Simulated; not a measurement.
Redistribution: C3H8ClGa + C2H3Ga → C3H9Ga + C2H2ClGa

Species: C3H8ClGa `C[CH2][Ga]([CH3])[Cl]`, singlet; C2H3Ga `C#[C][GaH2]`, singlet; C3H9Ga `C[CH2][GaH][CH3]`, singlet; C2H2ClGa `C#[C][GaH][Cl]`, singlet. The partners trade Cl for H; both sit on Ga, so the bond types are kept.

Shapes, held fixed at every level: PBE0-D4/def2-TZVP. Flexible molecules stand in one conformer, not always the lowest. Programs: an electronic-structure code. The zero-point and thermal change to 298 K, harmonic and unscaled (PBE0-D4/def2-TZVP), is -1.1 kJ/mol.

Problem. Estimate ΔH(298 K) of this reaction.

Solution. The highest level, CCSD(T)/def2-TZVPP, gives ΔH(298 K) = +17.0 kJ/mol; the levels span +16.4 to +19.0. The column of differences is taken from that level and isn't an error. No measured value is set beside it here. Relativity is left out for Ga. Outer-core shells of Ga are correlated, in sets that cover them unevenly.

```csv
level,kind,ΔH(298 K) (kJ/mol),less CCSD(T)/def2-TZVPP
HF/def2-SVP,Hartree–Fock,+18.2,+1.2
SPW92/def2-TZVPP,LDA,+17.6,+0.6
BHLYP-D4/def2-TZVPP,global hybrid,+19.0,+2.0
r2SCAN0-D4/def2-TZVPP,global hybrid,+18.6,+1.6
B2PLYP/def2-TZVPP,double hybrid,+18.0,+1.0
MP2/def2-TZVPP,perturbation theory,+17.4,+0.4
CCSD(T)/def2-SVP,coupled cluster or CI,+16.4,-0.6
CCSD(T)/def2-TZVPP,coupled cluster or CI,+17.0,0.0
```

Timing: 28 timed runs behind this (inputs of 6 to 13 atoms) took 0.45 s to 3.1 min of wall time each (median 5.9 s), on 2 to 4 threads of AMD EPYC 7R13 or Arm Neoverse V2 (where recorded), plus one NVIDIA H100 GPU for 7 of the runs. Some hosts and some GPUs were shared with other jobs. The program was a development build.
